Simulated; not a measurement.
`[CH3][AlH][GeH2][CH3]` + H₂Te → `[CH3][GeH2][TeH]` + `[CH3][AlH2]`  (cleavage of the Ge–Al bond)

Gas-phase electronic energies from the program, PBE0-D4/def2-TZVP geometries. CCSD(T)/CBS adds triple-zeta CCSD(T) − MP2 to the extrapolated MP2 energy (def2 sets, frozen cores). This one scheme is used for every species. DFT in def2-TZVPP. B3LYP here is the variant with VWN-RPA as its local correlation; programs differ in this. Elements past krypton have def2 core potentials. For Ge, Te outer-core shells are correlated without core-valence functions, which leaves a few kJ/mol of doubt a bond. Scalar relativity is left out up to krypton. One conformer a species, not always the lowest.

`[CH3][AlH][GeH2][CH3]`:

Cartesian coordinates in Å:
```
C -0.373 -1.049 -2.104
Al 0.218 0.706 -1.478
Ge 0.404 1.152 0.959
C -0.107 -0.366 2.104
H -0.403 -1.132 -3.193
H 0.285 -1.837 -1.721
H -1.373 -1.277 -1.719
H 0.583 1.858 -2.515
H -0.469 2.365 1.366
H 1.851 1.560 1.334
H 0.527 -1.229 1.893
H -1.144 -0.648 1.918
H 0.001 -0.103 3.156
```

H₂Te:

Cartesian coordinates in Å:
```
Te -0.387 0.152 -0.657
H -0.558 -0.946 0.570
H 0.946 0.794 0.087
```

`[CH3][GeH2][TeH]`:

Cartesian coordinates in Å:
```
C 0.466 -0.090 -1.199
Ge -0.141 0.702 0.477
Te -1.668 -0.910 1.759
H 1.090 0.622 -1.744
H -0.393 -0.360 -1.814
H 1.050 -0.988 -0.996
H -1.019 1.941 0.228
H 1.054 1.093 1.365
H -0.439 -2.010 1.925
```

`[CH3][AlH2]`:

Z-matrix (Å, degrees):
```
C
Al 1 1.950
H 1 1.093 2 112.5
H 1 1.093 2 112.6 3 123.1
H 1 1.097 2 109.5 3 -118.4
H 2 1.590 1 120.6 3 29.8
H 2 1.590 1 120.6 3 -151.5
```

```tsv
level	ΔE (kJ/mol)
PBE	-36.5
B3LYP	-43.0
HF/def2-TZVPP	-55.4
MP2/def2-TZVPP	-52.7
SCS-MP2/def2-TZVPP	-50.8
MP2/def2-QZVPP	-56.1
MP2/CBS(def2)	-58.1
CCSD/CBS(def2)	-46.7
```

Q: What does CCSD(T)/CBS give? (An estimate is asked.)

A: The calculation gave: -46.4 kJ/mol. The listed levels differ from it by 9.9, 3.4, -9.0, -6.3, -4.4, -9.7, -11.7, -0.3 kJ/mol.

Largest T1 diagnostic among the species: 0.011.

From PBE to PBE0 (25 % exact exchange), in def2-TZVPP and without D4, ΔE moves by −4.2 kJ/mol.

CCSD(T)/CBS has its own doubt, a few kJ/mol and more with outer-core shells, so smaller differences from it don't rank the levels.

Wall times of runs on species here (3 to 13 atoms): PBE0-D4/def2-TZVPP single point (4 runs), 0.25 to 3.9 s each on 2 to 4 threads; PBE0-D4/def2-TZVP relaxation (4 runs), 1.4 to 29 s each on 2 to 4 threads; MP2/def2-QZVPP single point (2 runs), 18 to 33 s each on 4 threads; PBE0-D4/def2-TZVP vibrational analysis (3 runs), 1.5 s to 1.9 min each on 2 to 4 threads; CCSD(T)/def2-TZVPP single point (4 runs), 0.75 s to 4.2 min each on 2 to 4 threads; CCSD(T)/def2-QZVPP single point (2 runs), 3 s to 6.2 min each on 2 threads. The processor was Arm Neoverse V1 (where recorded). Some hosts were shared, so the times are rough. The program was a development build.
